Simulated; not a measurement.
The numbers below are computed, except where a source is named.
Kinetic energies: the exact non-interacting value of the Kohn-Sham orbitals and orbital-free approximations, as 100 (|E| - |E exact|)/|E exact|, negative where the magnitude is too small. Species: B3+ [He]; Co20+ [He] 2s2 2p3; Cn [Rn] 5f14 6d10 7s2; S4+ [Ne] 3s2. Level of theory: non-relativistic Kohn-Sham, exchange-only B88, spin-polarised, spherical densities, point nucleus (a radial shooting solver on a logarithmic mesh with Libxc functionals). Every spin shell is full or empty, so the densities are truly spherical. Functionals are evaluated on that one density, not self-consistently.

[
 {"functional": "exact (hartree)", "B3+": "21.9700", "Co20+": "1072.00", "Cn": "40937.9", "S4+": "393.371"},
 {"functional": "Thomas-Fermi", "B3+": "-9.17", "Co20+": "-8.06", "Cn": "-4.13", "S4+": "-7.33"},
 {"functional": "von Weizsacker", "B3+": "0.00", "Co20+": "-31.01", "Cn": "-68.40", "S4+": "-38.35"},
 {"functional": "TF + vW/9", "B3+": "+1.95", "Co20+": "-0.39", "Cn": "-0.62", "S4+": "-0.48"},
 {"functional": "TF + vW/5", "B3+": "+10.83", "Co20+": "+5.74", "Cn": "+2.19", "S4+": "+4.99"},
 {"functional": "LC94", "B3+": "+1.51", "Co20+": "+0.01", "Cn": "+0.04", "S4+": "+0.20"},
 {"functional": "APBEK", "B3+": "+1.38", "Co20+": "+0.07", "Cn": "+0.05", "S4+": "+0.32"},
 {"functional": "revAPBEK", "B3+": "+2.27", "Co20+": "+0.56", "Cn": "+0.17", "S4+": "+0.69"},
 {"functional": "Perdew 92", "B3+": "+1.97", "Co20+": "-0.38", "Cn": "-0.61", "S4+": "-0.47"},
 {"functional": "Thakkar", "B3+": "+1.74", "Co20+": "-0.13", "Cn": "-0.86", "S4+": "0.00"},
 {"functional": "Pearson", "B3+": "-3.02", "Co20+": "-2.54", "Cn": "-0.74", "S4+": "-1.58"},
 {"functional": "LKT", "B3+": "+61.49", "Co20+": "+37.09", "Cn": "+14.03", "S4+": "+31.25"},
 {"functional": "PG1", "B3+": "+54.04", "Co20+": "+31.07", "Cn": "+10.90", "S4+": "+25.36"},
 {"functional": "DePristo-Kress", "B3+": "+2.00", "Co20+": "-0.45", "Cn": "-0.20", "S4+": "+0.08"},
 {"functional": "Ernzerhof", "B3+": "+5.65", "Co20+": "+0.86", "Cn": "-0.45", "S4+": "+0.17"}
]

Cost: 4 timed runs behind this needed 0.07 to 0.4 s of wall time each, on one thread (processor not recorded).
